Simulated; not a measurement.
Start from `CN1BC1` and change one atom or group to get `[SiH3]N1BC1`.

PBE0-D4/def2-TZVP geometries, multiplicity 1.

| property | `CN1BC1` |
| --- | --- |
| HOMO energy (PBE/def2-TZVPP) / eV | -5.98 |
| LUMO energy (B3LYP/def2-TZVPP) / eV | 0.05 |
| HOMO–LUMO gap (PBE0/def2-TZVPP) / eV | 7.50 |
| size of the dipole moment (ωB97M-V/def2-TZVPP) / D | 1.40 |
| size of the dipole moment (PBE/def2-TZVPP) / D | 1.55 |
| LUMO energy (ωB97M-V/def2-TZVPP) / eV | 2.03 |

Problem. What does the change do to each property? (Estimate.)

Solution. The calculation gave: 
```json
{"property": "HOMO energy (PBE/def2-TZVPP) / eV", "`[SiH3]N1BC1`": "-6.57", "shift": "-0.59"}
{"property": "LUMO energy (B3LYP/def2-TZVPP) / eV", "`[SiH3]N1BC1`": "-0.48", "shift": "-0.53"}
{"property": "HOMO–LUMO gap (PBE0/def2-TZVPP) / eV", "`[SiH3]N1BC1`": "7.56", "shift": "0.06"}
{"property": "size of the dipole moment (ωB97M-V/def2-TZVPP) / D", "`[SiH3]N1BC1`": "0.23", "shift": "-1.17"}
{"property": "size of the dipole moment (PBE/def2-TZVPP) / D", "`[SiH3]N1BC1`": "0.39", "shift": "-1.16"}
{"property": "LUMO energy (ωB97M-V/def2-TZVPP) / eV", "`[SiH3]N1BC1`": "1.61", "shift": "-0.42"}
```

With PBE0 the HOMO falls by 0.61 eV and the LUMO falls by 0.56 eV, so the gap widens by about 0.05 eV. PBE moves the HOMO by -0.59 eV and ωB97M-V by -0.59 eV. Dipoles are sizes alone; their direction can turn.

B3LYP here is the variant with VWN-RPA as its local correlation; programs differ in this.

Positive LUMOs are unbound, so they and the gaps depend on the basis.

Wall times of runs on species here (10 atoms): PBE0-D4/def2-TZVPP single point (2 runs), 1.9 to 2.2 s each; B97M-V/def2-TZVPP single point (2 runs), 5.5 to 8 s each; wB97M-V/def2-TZVPP single point (2 runs), 7 to 11 s each; PBE0-D4/def2-TZVP relaxation (2 runs), 12 to 14 s each; PBE0-D4/def2-TZVP vibrational analysis (2 runs), 84 s to 1.7 min each. They ran on 2 threads of Arm Neoverse V2 or Intel Xeon 6975P-C. The hosts were shared with other jobs. The program was a development build.
